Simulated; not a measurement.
Species: C III. Configuration: [He] 2s2.

All-electron calculation, Dirac Kohn-Sham, PBE, spin-unpolarised, spherical densities, point nucleus. Program: a radial shooting solver on a logarithmic mesh with Libxc functionals.

Energy parts (eV):
part                     energy
total                  -992.616
kinetic                 991.225
electron-nucleus      -2192.816
Hartree                 327.709
exchange-correlation   -118.733

Orbitals (lengths in bohr, moments of r in powers of bohr):
orbital  occ.  eigenvalue (eV)     <r>    <r^2>  small-component weight
1s1/2       2        -308.5377  0.2701  0.09878                4.25e-04
2s1/2       2         -40.3784   1.361    2.184                5.91e-05

The highest occupied level is 2s1/2 at -40.378 eV. The density falls to 0.001 e/bohr^3 at r = 2.79 bohr. Summed over all electrons, <r^2> = 4.566 bohr^2, which gives a Langevin (diamagnetic) susceptibility term of -3.62 x 10^-6 cm^3/mol.

The run behind this took 0.04 s (wall time) on one thread (processor not recorded).
